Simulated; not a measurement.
Series: H-ended zinc-blende III-V and SiC nanodots of 44 atoms. Gas-phase values, no solvent. Each species was relaxed from one start; no search for lower structures was made at this level. In the def2 sets, heavy atoms carry core potentials.

All values below come from PBE-D3(BJ)/def2-SVP. All candidates: neutral, multiplicity 1.

```
Item             Result
-------------  --------
dipole moment   16.62 D
LUMO           -3.37 eV
HOMO–LUMO gap   1.96 eV
```

Q: Name which member has these values.
A. Ga22N22H42 nanodot
B. In22Sb22H42 nanodot
C. B22P22H42 nanodot
D. B22N22H42 nanodot

A: B, In22Sb22H42 nanodot. The others give Ga22N22H42 nanodot: 22.75 D, -1.93 eV, 3.43 eV; B22P22H42 nanodot: 22.33 D, -2.27 eV, 2.84 eV; B22N22H42 nanodot: 24.16 D, -1.63 eV, 3.02 eV
